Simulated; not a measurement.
Sg III, configuration [Rn] 5f14 6d3 7s1.

Calculated with a radial shooting solver on a logarithmic mesh with Libxc functionals: scalar-relativistic Kohn-Sham, Slater X-alpha with alpha = 0.928, spin-polarised, spherical densities, point nucleus; open shells are filled with parallel spins first (spin-orbit coupling, left out, can overturn this in heavy ions).

Energy parts (Ry):
part                    energy
total              -81469.3890
kinetic            104304.4883
electron-nucleus  -213595.1492
Hartree             29457.0705
exchange            -1635.7986

Orbitals (lengths in bohr, moments of r in powers of bohr; r(max) is where P^2 peaks):
| orbital | occ. | eigenvalue (Ry) | r(max) |
|---|---|---|---|
| 1s up | 1 | -12272.26 | 0.006019 |
| 1s down | 1 | -12272.26 | 0.006019 |
| 2s up | 1 | -2439.974 | 0.03790 |
| 2s down | 1 | -2439.966 | 0.03790 |
| 2p up | 3 | -1894.425 | 0.03426 |
| 2p down | 3 | -1894.418 | 0.03426 |
| 3s up | 1 | -645.9032 | 0.1088 |
| 3s down | 1 | -645.9005 | 0.1088 |
| 3p up | 3 | -499.1130 | 0.1158 |
| 3p down | 3 | -499.1105 | 0.1158 |
| 3d up | 5 | -401.3439 | 0.09545 |
| 3d down | 5 | -401.3391 | 0.09545 |
| 4s up | 1 | -180.0604 | 0.2410 |
| 4s down | 1 | -180.0539 | 0.2410 |
| 4p up | 3 | -132.4169 | 0.2657 |
| 4p down | 3 | -132.4103 | 0.2657 |
| 4d up | 5 | -95.07049 | 0.2679 |
| 4d down | 5 | -95.06303 | 0.2679 |
| 4f up | 7 | -58.82221 | 0.2267 |
| 4f down | 7 | -58.81564 | 0.2267 |
| 5s up | 1 | -45.11585 | 0.4837 |
| 5s down | 1 | -45.10308 | 0.4837 |
| 5p up | 3 | -29.50720 | 0.5484 |
| 5p down | 3 | -29.49515 | 0.5485 |
| 5d up | 5 | -16.24958 | 0.6059 |
| 5d down | 5 | -16.23417 | 0.6059 |
| 6s up | 1 | -8.51834 | 0.9873 |
| 6s down | 1 | -8.42010 | 0.9842 |
| 6p up | 3 | -4.69323 | 1.206 |
| 6p down | 3 | -4.49515 | 1.194 |
| 5f up | 7 | -4.06379 | 0.6941 |
| 5f down | 7 | -4.01476 | 0.6930 |
| 7s up | 1 | -1.86809 | 2.302 |
| 6d up | 3 | -1.80404 | 1.645 |
| 7s down | 0 | -1.45221 | 2.278 |
| 6d down | 0 | -1.45172 | 1.588 |

The highest occupied level is 6d up at -24.545 eV. For comparison, the ionisation energy in NIST's Atomic Spectra Database is 25.8 eV (semi-empirical). In exact Kohn-Sham theory the highest level is minus the ionisation energy, but local and semilocal functionals leave it too shallow, through self-interaction and a potential that decays too fast; potentials with the right tail come closer.

The calculation behind this took 0.4 s (wall time) on one thread (processor not recorded).
